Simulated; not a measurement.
All-electron atom: Fl in [Rn] 5f14 6d10 7s2 7p1 6f1 (a chosen configuration; the ground configuration is not known). Calculated with a radial shooting solver on a logarithmic mesh with Libxc functionals: scalar-relativistic Kohn-Sham, PBE, spin-polarised, spherical densities, finite nucleus; open shells are filled with parallel spins first (spin-orbit coupling, left out, can overturn this in heavy ions); Fermi nuclear charge, rms radius 6.1 fm (estimated from 0.836 A^(1/3) + 0.57 fm).

X-ray form factor f0, the Fourier transform of the density (f0(0) = 114):

sin(theta)/lambda (1/angstrom)  f0 (electrons)
0.05                                   111.602
0.1                                    108.107
0.15                                   103.228
0.2                                     97.825
0.25                                    92.400
0.3                                     87.224
0.4                                     78.001
0.5                                     70.265
0.6                                     63.741
0.8                                     53.358
1                                       45.584
1.25                                    38.494
1.5                                     33.313
2                                       25.569

Time and hardware: the calculation behind this took 0.69 s of wall time on one thread (processor not recorded).
